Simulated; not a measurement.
Effect of the nuclear size on the thorium ion Th41+, [Kr] 4d10 4f3. Method: Dirac Kohn-Sham, exchange-only LDA, spin-unpolarised, spherical densities, finite nucleus; open shells are shared between the two j in proportion to 2j + 1; Fermi nuclear charge, rms radius 5.7848 fm; computed with a radial shooting solver on a logarithmic mesh with Libxc functionals. The rms radius is varied about that value; shifts are against it.

| rms radius (fm) | total energy shift (eV) | density at nucleus (e/bohr^3) | 1s1/2 shift (meV) | 2s1/2 shift (meV) | 4s1/2 shift (meV) | 4p1/2 shift (meV) | 4f7/2 shift (meV) | 5s1/2 (empty) shift (meV) | 5p1/2 (empty) shift (meV) |
|---|---|---|---|---|---|---|---|---|---|
| 4.813 | -93.5 | 5.726e+06 | -36500 | -6020 | -431 | -28.9 | 11.3 | -166 | -12.1 |
| 5.4609 | -32.1 | 5.351e+06 | -12500 | -2060 | -148 | -9.94 | 3.87 | -57.1 | -4.15 |
| 5.7848 | 0 | 5.188e+06 | 0.000 | 0.000 | 0.000 | 0.000 | 0.000 | 0.000 | 0.000 |
| 6.1435 | 36.5 | 5.022e+06 | 14300 | 2350 | 168 | 11.3 | -4.40 | 64.9 | 4.73 |
| 6.5657 | 80.8 | 4.846e+06 | 31500 | 5200 | 372 | 25.1 | -9.74 | 144 | 10.5 |

Slopes of the eigenvalues against <r^2> in GHz/fm^2, as finite differences over the two radii next to the reference (eigenvalue slopes, not the field-shift constants of lines): 1s1/2 817000, 2s1/2 135000, 4s1/2 9640, 4p1/2 650, 4f7/2 -253, 5s1/2 (empty) 3720, 5p1/2 (empty) 271.

Run times: 5 timed runs behind this took 0.17 to 0.2 s of wall time each (median 0.18 s), on one thread (processor not recorded).
